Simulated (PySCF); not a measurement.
Geometry (Å), X unknown:
```
atom      x      y      z
  X1   0.10   0.02  -1.35
  C2   0.51  -0.98   0.90
 Cl3   1.39  -2.46   0.98
  C4  -0.89  -0.87   0.77
  C5  -1.19   0.51   0.71
  C6   0.02   1.24   0.82
  C7   1.08   0.31   0.93
  H8  -1.59  -1.70   0.70
  H9  -2.19   0.94   0.59
 H10   0.12   2.32   0.79
 H11   2.14   0.54   1.01
Cl12   2.33   0.04  -2.09
Cl13  -0.92   1.88  -2.37
Cl14  -0.93  -1.84  -2.35
```

Total charge 0, multiplicity 1, PBE0-D3(BJ)/def2-SVP geometry.

GIAO shieldings of the other atoms, PBE0, x2c-TZVPall-2c with free s on X and pcSseg-1 elsewhere, two-component X2C with screened spin–orbit coupling, gas phase (PySCF).

```
 atoms  spin-free (ppm)  with spin–orbit (ppm)
    C2             53.6                   57.1
 C4/C7             63.7                   64.1
 C5/C6             65.8                   65.9
H8/H11            24.64                  24.61
H9/H10            24.87                  24.88
```

The difference holds spin–orbit coupling.

What is X, and roughly what is its own shielding with spin–orbit coupling?

Answers

X is zirconium (Zr); σ = 1746 ppm at X1. The compound is `Cl[c-]12->[Zr+]345([Cl])([Cl])([Cl])<-[cH]([cH]->3[cH]->41)[cH]->52`, C5H4Cl4Zr.

Run times: of two timed runs behind this (inputs of 14 atoms), the shorter took 3.9 min of wall time and the longer 15 min, on one thread of Arm Neoverse V1. The hosts were shared with other jobs.
